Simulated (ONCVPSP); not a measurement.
**Ir ONCV: all-electron and pseudo phase curves**

iridium (Ir), optimised norm-conserving Vanderbilt (ONCV), made with ONCVPSP 4.0.1 (LDA (Perdew-Wang 92), fully relativistic). Core [Xe] 4f14, reference 5d7.5 6s1.5. Waves: 6s: rc 2.65 bohr, ncon 3, nbas 6, qcut 2.1 1/bohr, 3 projectors, debl 0.8 Ha; p scattering state at 0.47 Ha: rc 2.35 bohr, ncon 5, nbas 9, qcut 3.4 1/bohr, 2 projectors, debl 2.3 Ha; 5d: rc 1.45 bohr, ncon 3, nbas 8, qcut 5.7 1/bohr, 3 projectors, debl 3.7 Ha. Local part: polynomial inside 0.90 bohr (lpopt 5, dvloc0 -1 Ha). Core correction: none.

Open shells are filled in proportion to 2j + 1.

The phase is arctan(r·R′/R) of the radial function R(r), unwrapped; energies in Ha, scanned from -2 to 5 Ha. A pole is an energy at which the radial function vanishes at the test radius. The pseudo phase is shifted by a multiple of π to meet the all-electron one at the reference energy, and phase errors are pseudo minus all-electron; the curves can meet again beyond the range given. Levels narrower than the energy grid can be missing from the lists of poles.

| channel | radius (bohr) | reference energy (Ha) | poles, all-electron | poles, pseudo | unbroken range about the reference energy with phases within 0.05 rad | phase error 1 Ha above the reference energy (rad) |
| --- | --- | --- | --- | --- | --- | --- |
| s | 2.69 | -0.23 | 0.72 | 0.72, 2.58 | below 2.4 | -0.000 |
| p3/2 | 2.38 | 0.47 | -1.77, 2.51 | -1.00, 2.51 | -0.5 to 4.5 | +0.001 |
| p1/2 | 2.38 | 0.47 | 2.08 | 2.07, 3.89 | below 3.4 | -0.005 |
| d5/2 | 1.47 | -0.22 | 2.66 | 2.66 | the whole range | -0.000 |
| d3/2 | 1.47 | -0.27 | 2.44 | 2.44 | the whole range | -0.000 |

Note: ghosts flagged at negative energy: s at -323.8 eV, p3/2 at -28.6 eV, p1/2 at -142.9 eV (a further GHOST(-) flag falls on a real empty level of the atom); GHOST(+) flagged for s at 70.8 eV, p1/2 at 103.8 eV, p3/2 at 175.7 eV. A true bound ghost makes a file unfit for plane-wave use.

Phases in the p3/2 channel:

| E (Ha) | all-electron | pseudo |
| --- | --- | --- |
| -1.98 | 0.723 | 1.258 |
| -1.62 | -1.728 | 1.187 |
| -1.26 | -1.852 | 0.923 |
| -0.90 | -1.952 | -1.779 |
| -0.54 | -2.101 | -2.050 |
| -0.18 | -2.412 | -2.387 |
| 0.18 | -3.157 | -3.151 |
| 0.54 | -3.980 | -3.980 |
| 0.90 | -4.336 | -4.335 |
| 1.26 | -4.496 | -4.495 |
| 1.62 | -4.587 | -4.586 |
| 1.98 | -4.647 | -4.647 |
| 2.34 | -4.693 | -4.693 |
| 2.70 | -4.733 | -4.733 |
| 3.06 | -4.772 | -4.772 |
| 3.42 | -4.815 | -4.814 |
| 3.78 | -4.869 | -4.865 |
| 4.14 | -4.951 | -4.939 |
| 4.50 | -5.111 | -5.068 |
| 4.86 | -5.577 | -5.370 |

Cost: the ONCVPSP run behind this took 6.2 s on one thread (processor not recorded).
